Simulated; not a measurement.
Results of a calculation; reference values are marked as such.
Charge is removed step by step from the 6d down level of neutral flerovium, starting from [Rn] 5f14 6d(up 5, down 5) 7s2 7p2. Level of theory: scalar-relativistic Kohn-Sham, r2SCAN, spin-polarised, spherical densities, finite nucleus; open shells are filled with parallel spins first (spin-orbit coupling, left out, can overturn this in heavy ions); meta-GGA in the generalised Kohn-Sham scheme; Fermi nuclear charge, rms radius 6.1 fm (estimated from 0.836 A^(1/3) + 0.57 fm) (a radial shooting solver on a logarithmic mesh with Libxc functionals).

| removed (e) | E - E(0) (eV) | eigenvalue (eV) | E minus straight line (eV) |
|---|---|---|---|
| 0 | 0.000 | -17.480 | 0.000 |
| 0.125 | 2.260 | -18.693 | -0.561 |
| 0.25 | 4.673 | -19.937 | -0.968 |
| 0.375 | 7.244 | -21.210 | -1.218 |
| 0.5 | 9.975 | -22.509 | -1.307 |
| 0.625 | 12.870 | -23.831 | -1.233 |
| 0.75 | 15.932 | -25.175 | -0.992 |
| 0.875 | 19.162 | -26.539 | -0.582 |
| 1 | 22.565 | -27.922 | 0.000 |

Removing the whole electron costs 22.565 eV by Delta-SCF, against 17.480 eV from minus the eigenvalue at the starting occupation. Slater's transition state (half an electron removed) gives 22.509 eV. Integrating minus the eigenvalue over the occupation (Janak's theorem) gives 22.572 eV. In this scalar-relativistic scheme the density is built from large components alone, so the theorem holds only approximately. The mean slope of the eigenvalue, de/dn, is 10.4 eV per electron.

Timing: 9 timed runs behind this took 0.35 to 0.36 s of wall time each (median 0.35 s), on one thread (processor not recorded).
